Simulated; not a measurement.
Species: Zn I. Configuration: [Ar] 3d10 4s1 7d1 (not the ground configuration). Calculated with a radial shooting solver on a logarithmic mesh with Libxc functionals: scalar-relativistic Kohn-Sham, SCAN, spin-polarised, spherical densities, finite nucleus; open shells are filled with parallel spins first; meta-GGA in the generalised Kohn-Sham scheme; Fermi nuclear charge, rms radius 3.9283 fm.

Unscreened Slater integrals over Kohn-Sham orbitals (cm^-1). They are taken over the spin-up orbitals.

F0(7d,7d): 4250.6
F2(7d,7d): 2192.1
F4(7d,7d): 1563.9
F0(7d,4s): 6954.4
G2(7d,4s): 355.49
F0(7d,3d): 7096.6
F2(7d,3d): 219.62
F4(7d,3d): 86.679
G0(7d,3d): 106.59
G2(7d,3d): 92.435
G4(7d,3d): 63.674
F0(7d,3p): 7117.8
F2(7d,3p): 175.96
G1(7d,3p): 109.39
G3(7d,3p): 72.924
F0(4s,4s): 83794
F0(4s,3d): 106070
G2(4s,3d): 12679
F0(4s,3p): 108490
G1(4s,3p): 5880.8
F0(3d,3d): 228530
F2(3d,3d): 103120
F4(3d,3d): 63683
F0(3d,3p): 250330
F2(3d,3p): 116300
G1(3d,3p): 143550
G3(3d,3p): 86704
F0(3p,3p): 278250
F2(3p,3p): 138840

Derived for the open shells (J is the average intra-shell exchange parameter used in DFT+U). 7d: Racah B = F2/49 - 5 F4/441 = 27.01 cm^-1, C = 35 F4/441 = 124.1 cm^-1, C/B = 4.60, F4/F2 = 0.713, J = (F2 + F4)/14 = 268.3 cm^-1.

Timing: the calculation behind this needed 0.29 s on one thread (processor not recorded).
